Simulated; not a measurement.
Co2(CO)8 unbridged (Co2C8O8), relaxed as a singlet with RKS r2SCAN-D4/def2-SVP, starting from the GFN2-xTB geometry. Force threshold 0.03 eV/Å.

The restricted singlet is unstable towards broken spin symmetry in Hartree–Fock (as tested in another run); at r2SCAN-D4/def2-SVP this wasn't settled.

Start:

```xyz
18

C     1.002    1.779   -0.468
C     2.189   -0.314   -1.325
C    -0.720    1.089   -2.224
C    -0.140   -1.323   -1.614
C     0.724   -1.531    1.227
C    -1.830   -1.456    1.093
C     0.355    0.678    2.464
C    -1.578    1.075    0.840
Co    0.496    0.262   -1.198
Co   -0.494   -0.263    1.195
O     1.370    2.792   -0.090
O     3.262   -0.697   -1.348
O    -1.532    1.612   -2.830
O    -0.510   -2.339   -1.983
O     1.476   -2.382    1.344
O    -2.674   -2.212    0.973
O     0.929    1.298    3.229
O    -2.324    1.931    0.714
```

```json
{"step": "1", "energy (eV)": "-99889.9040", "largest force component (eV/Å)": "0.994", "SCF passes": "40"}
{"step": "2", "energy (eV)": "-99890.2382", "largest force component (eV/Å)": "0.335", "SCF passes": "29"}
{"step": "3", "energy (eV)": "-99890.4742", "largest force component (eV/Å)": "0.508", "SCF passes": "28"}
{"step": "4", "energy (eV)": "-99890.6144", "largest force component (eV/Å)": "0.373", "SCF passes": "30"}
{"step": "5", "energy (eV)": "-99890.7131", "largest force component (eV/Å)": "0.180", "SCF passes": "29"}
{"step": "6", "energy (eV)": "-99890.7454", "largest force component (eV/Å)": "0.453", "SCF passes": "30"}
{"step": "7", "energy (eV)": "-99890.7506", "largest force component (eV/Å)": "0.305", "SCF passes": "26"}
{"step": "8", "energy (eV)": "-99890.7708", "largest force component (eV/Å)": "0.420", "SCF passes": "32"}
{"step": "9", "energy (eV)": "-99890.7780", "largest force component (eV/Å)": "0.156", "SCF passes": "25"}
{"step": "10", "energy (eV)": "-99890.7851", "largest force component (eV/Å)": "0.018", "SCF passes": "26"}
```

Force components are those of the run's own axes.

End:

```xyz
18

C     1.1752    1.5126   -0.1073
C     2.0042   -0.4086   -1.8008
C    -0.2803    1.3167   -2.3649
C    -0.5450   -1.1826   -1.4045
C     1.0304   -1.1963    1.0898
C    -1.5981   -1.5869    1.5315
C    -0.1279    0.6793    2.6335
C    -1.6552    0.8649    0.4234
Co    0.4797    0.2516   -1.1543
Co   -0.4779   -0.2524    1.1547
O     1.6756    2.3667    0.4799
O     2.9696   -0.7853   -2.2925
O    -0.7028    1.9835   -3.1971
O    -1.1781   -2.1051   -1.6745
O     1.9814   -1.8417    1.1509
O    -2.3197   -2.4166    1.8578
O     0.0439    1.2216    3.6296
O    -2.4749    1.5787    0.0448
```

By distances, no bond broke or formed. The bond that changes most is Co9–Co10, from 2.64 to 2.55 Å (atoms count from 1).

No frequencies were taken in this run, so the end may be a saddle point.

Run time 22 s (2 threads of AMD EPYC 7R13 on a shared host and a share (18 GiB) of an NVIDIA H100 80GB HBM3), peak host memory 0.99 GiB.
